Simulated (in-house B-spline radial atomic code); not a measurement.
Ionisation energies along the 60-electron series, configuration [Kr] 4d10 4f14, as differences of self-consistent energies. Dirac energy differences include first-order Breit, QED and recoil terms. NIST's values go from ground level to ground level; the uncertainty of those that are theory runs from under 0.1 % in few-electron ions to several per cent in heavy many-electron ones. Computed with a B-spline radial code for spherical atoms: Dirac-Hartree-Fock, average of the configuration, finite nuclei.

For ions that NIST doesn't list, the configuration is carried over from the isoelectronic series.

| ion | configuration after | ionisation energy (eV) | IE/(q+1)² (eV) | Breit and QED recoil part (eV) |
| --- | --- | --- | --- | --- |
| Ds50+ | [Kr] 4d10 4f13 | 2848.8 | 1.0953 | -1.3017 |
| Rg51+ | [Kr] 4d10 4f13 | 2951.4 | 1.0915 | -1.3879 |
| Cn52+ | [Kr] 4d10 4f13 | 3055.7 | 1.0878 | -1.4776 |
| Fl54+ | [Kr] 4d10 4f13 | 3269.4 | 1.0808 | -1.6674 |
| Mc55+ | [Kr] 4d10 4f13 | ? | ? | ? |
| Lv56+ | [Kr] 4d10 4f13 | 3489.9 | 1.0741 | -1.8721 |
| Ts57+ | [Kr] 4d10 4f13 | ? | ? | ? |
| Og58+ | [Kr] 4d10 4f13 | 3717.2 | 1.0679 | -2.0925 |

Q: Fill in the row of Mc55+.

A: ionisation energy (eV): 3378.8; IE/(q+1)² (eV): 1.0774; Breit and QED recoil part (eV): -1.7679.

Q: Fill in the row of Ts57+.

A: ionisation energy (eV): 3602.7; IE/(q+1)² (eV): 1.071; Breit and QED recoil part (eV): -1.9803.

Timing: 16 timed runs behind this took 0.67 to 1.4 s of wall time each (median 0.91 s), on one thread (processor not recorded).
